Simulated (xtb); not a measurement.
Here is a job for xtb.
```
$ xtb mol.xyz --gfn 0 --json

# file mol.xyz
5

Ge    -0.02977891    -0.00209901     0.41684983
Cl    -0.20148143     1.97371341    -0.30550782
Cl     1.83642666    -0.79169952    -0.17384882
Cl    -1.57075463    -1.17748931    -0.41919355
H     -0.13831524    -0.00974937     1.93615862
```

Q: What does this run give for the HOMO-LUMO gap, total energy, partial charges in atom order?

A: 
| Property | Value |
|---|---|
| HOMO-LUMO gap | 7.36 eV |
| total energy | -15.5689 Eh |
| partial charges in atom order | Ge1 0.69, Cl2 -0.22, Cl3 -0.22, Cl4 -0.22, H5 -0.03 |
